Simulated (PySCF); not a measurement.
# Removal energies of Bh(97+) from EOM-IP-GCCSD

Reference: closed-shell Bh(97+), [Ne]; one electron is removed. Calculated with PySCF 2.14, two-component X2C-1e with screened spin-orbit coupling, an uncontracted even-tempered set (16 s from 27 bohr⁻², ratio 2.6; 14 p from 35 bohr⁻², ratio 2.6; 6 d from 36 bohr⁻², ratio 2.8; 3 f from 710 bohr⁻², ratio 2.8); frozen 1s2; the 44 highest virtual spinors dropped; of the others 52 kept and the rest restored at second order. No Breit or QED terms. Binding energies in eV.

```
level  Koopmans  second order  EOM-CCSD
2s1/2   44735.6       44730.7   44730.7
2p1/2   43860.4       43855.3   43855.4
2p3/2   35260.0       35258.4   35258.4
```

For comparison, the ionisation energy of Bh(97+) is 35200 ± 400 eV (theoretical estimate listed by NIST; NIST Atomic Spectra Database, ionization energies).
